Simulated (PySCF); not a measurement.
C$_{4}$H$_{14}$Al$_{2}$O$_{2}$, singlet, geometry from GFN2-xTB (such geometries of metal compounds can be far from the true shape). Base run: MP2/STO-3G in PySCF.

The PySCF input:
```python
from pyscf import gto, scf, mp

mol = gto.M(
    atom='''
Al    1.39945989    0.03024722   -0.00093552
Al   -1.39945989   -0.03024722    0.00093552
O    -0.02594587    1.20046310    0.00049791
H    -0.04655351    2.15390639   -0.00009484
C     2.32675737    0.04789795    1.76131640
H     2.99709786   -0.81021845    1.85383065
H     1.68453308    0.03902273    2.64616284
H     2.96914623    0.92740210    1.85077888
C     2.32429823    0.05262761   -1.76442556
H     3.00396762   -0.79830224   -1.85477182
H     2.95681205    0.93890324   -1.85781076
H     1.68110833    0.03372054   -2.64841273
O     0.02594587   -1.20046310   -0.00049791
H     0.04655351   -2.15390639    0.00009484
C    -2.32429823   -0.05262761    1.76442556
H    -2.95681205   -0.93890324    1.85781076
H    -3.00396762    0.79830224    1.85477182
H    -1.68110833   -0.03372054    2.64841273
C    -2.32675737   -0.04789795   -1.76131640
H    -2.96914623   -0.92740210   -1.85077888
H    -1.68453308   -0.03902273   -2.64616284
H    -2.99709786    0.81021845   -1.85383065
''',
    basis='sto-3g',
    verbose=4,
)

mf = scf.RHF(mol)
mf.kernel()

pt = mp.MP2(mf, frozen=16)
pt.kernel()
print('E(MP2) = %.10f' % pt.e_tot)
mf.analyze()
```

Variants of this job, named by their change:

```tsv
change	basis functions	E (Eh)	MP2 correlation (Eh)	SCF-reference HOMO (eV)	SCF-reference HOMO-LUMO gap (eV)	core-seconds (rough)
base	62	-784.13652	-0.33184	-8.04	19.36	3
basis = 3-21G	108	-789.80298	-0.66402	-9.99	14.10	4
basis = pcseg-0	108	-792.66908	-0.67549	-10.30	14.09	5
basis = 6-31G	108	-793.93583	-0.67824	-10.04	13.52	10
basis = def2-SV(P)	148	-793.96845	-0.99519	-10.21	13.61	20
basis = 6-31G*	148	(withheld)	(withheld)	-10.04	(withheld)	20
```

Q: Some entries are withheld; supply them.

A: 
- basis = 6-31G*, E (Eh): -794.35099
- basis = 6-31G*, MP2 correlation (Eh): -0.99393
- basis = 6-31G*, SCF-reference HOMO-LUMO gap (eV): 13.49

Totals compare only among sets that treat the same electrons; sets with core potentials leave the core out.
